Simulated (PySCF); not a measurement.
H$_{2}$B$_{3}$Cl$_{3}$N$_{3}$, charge -1, singlet, geometry from GFN2-xTB (a state made from the parent by changing its charge). Base run: DF-CAMB3LYP/3-21G in PySCF.

PySCF was given this input:
```python
from pyscf import gto, scf, dft

mol = gto.M(
    atom='''
Cl    3.068332   -0.780878   -0.221145
B     1.395231   -0.244567   -0.097281
N     1.032445    1.072725   -0.034795
B    -0.295208    1.387506    0.060208
Cl   -0.891703    3.042427    0.147789
N    -1.334831    0.363230    0.096903
B    -0.945915   -0.982819    0.031879
Cl   -2.172873   -2.257646    0.073230
N     0.411390   -1.322699   -0.065782
H    -2.307762    0.627055    0.167507
H     0.710320   -2.286821   -0.113670
''',
    basis='3-21g',
    charge=-1,
    spin=0,
    verbose=4,
)

mf = dft.RKS(mol)
mf.xc = 'camb3lyp'
mf = mf.density_fit(auxbasis='def2-universal-jkfit')
mf.kernel()
```

Each row names what was changed in the base input (with any setting that the change needs).

| change | basis functions | E (Eh) | HOMO (eV) | HOMO-LUMO gap (eV) | core-seconds (rough) |
|---|---|---|---|---|---|
| base | 97 | -1612.98981 | -3.17 | 9.73 | 7 |
| basis = STO-3G | 59 | -1602.69726 | 0.02 | 9.63 | 4 |
| basis = LANL2DZ | 82 | -285.05047 | -3.35 | 9.60 | 7 |
| basis = 6-31G | 97 | -1620.78776 | -3.21 | 9.64 | 7 |
| basis = 6-31G* | 142 | -1620.89542 | -3.16 | 9.81 | 10 |
| basis = def2-SVP | 148 | -1620.35850 | -3.04 | 9.80 | 10 |
| basis = 6-31G** | 148 | -1620.90315 | -3.16 | 9.80 | 10 |
| basis = cc-pVDZ | 148 | -1620.99353 | -3.20 | 9.83 | 10 |
| basis = pc-1 | 148 | -1620.95119 | -3.49 | 9.71 | 10 |
| basis = cc-pV(D+d)Z | 163 | -1620.99748 | -3.19 | 9.79 | 10 |
| basis = 6-31+G* | 178 | -1620.92398 | -3.69 | 6.86 | 20 |
| basis = 6-311G** | 198 | -1621.07322 | -3.56 | 9.60 | 20 |
| basis = aug-pcseg-1 | 237 | -1620.91270 | -3.75 | 6.54 | 20 |

Totals compare only among sets that treat the same electrons; sets with core potentials leave the core out.
